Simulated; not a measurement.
Polarisability of neutral dubnium, [Rn] 5f14 6d3 7s2, at imaginary frequency. Calculated with a radial shooting solver on a logarithmic mesh with Libxc functionals: non-relativistic Kohn-Sham, LDA (Slater exchange, Perdew-Wang correlation), spin-polarised, spherical densities, point nucleus; open shells are filled with parallel spins first (spin-orbit coupling, left out, can overturn this in heavy ions); relativity is left out, which matters for an element this heavy. Response by self-consistent Sternheimer equations with the Hartree and adiabatic LDA kernel.

w (hartree),alpha1(iw) (bohr^3)
0.00266,128.3
0.0143,126.9
0.0360,119.6
0.0697,101.8
0.118,76.02
0.186,51.19
0.280,32.83
0.413,20.85
0.605,13.25
0.892,8.330
1.35,5.047
2.12,2.836
3.59,1.406
6.94,0.5495
17.5,0.1260

Static values: alpha1 = 128.4 bohr^3 (19.02 angstrom^3; uncoupled 266.7). C6 = 1919, triple-dipole C9 = 171400 atomic units. One-pole (London) frequency 4 C6 / (3 alpha1^2) = 0.155 hartree, against 0.145 for minus the highest occupied eigenvalue. The dipole shielding factor is 1.000, as the force sum rule N/Z = 1.000 demands. Recommended static value: 42 bohr^3 (Schwerdtfeger and Nagle, 2023 table).

Time and hardware: the calculation behind this needed 2.2 s of wall time on one thread (processor not recorded).
